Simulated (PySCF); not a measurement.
Al2(mu-H)2(H)4 (Al2H6), SMILES [AlH3].[AlH3] (of the two monomers; the molecule is their bridged dimer), neutral, multiplicity 1.

Geometry: B3LYP-D3(BJ)/def2-TZVP. The isomer is the one that the SMILES or the coordinates give; other isomers of the formula were not compared.

These are IEF-PCM-M06-2X/def2-SVP in PySCF values and carry that method's errors.

The values are the electrostatic part of the solvation free energy, E(continuum) − E(gas) at the gas-phase geometry, in a cavity of scaled van der Waals radii (PySCF's table); cavitation and dispersion terms are not included. A continuum can't describe solvent molecules that bind to the metal. In vacuum the orbital gap is 9.41 eV. The dipole moment in vacuum is 0.00 D.

Estimate the values in water (ε = 78.36), chloroform (ε = 4.71), ethylethanoate (ε = 5.99). (An estimate is asked for; the answer gives what the named calculation found.)


```tsv
solvent	ε	ΔG(elec) (kcal/mol)	dipole (D)	gap (eV)
water	78.36	-3.7	0.00	9.72
chloroform	4.71	-2.6	0.00	9.62
ethylethanoate	5.99	-2.8	0.00	9.64
```
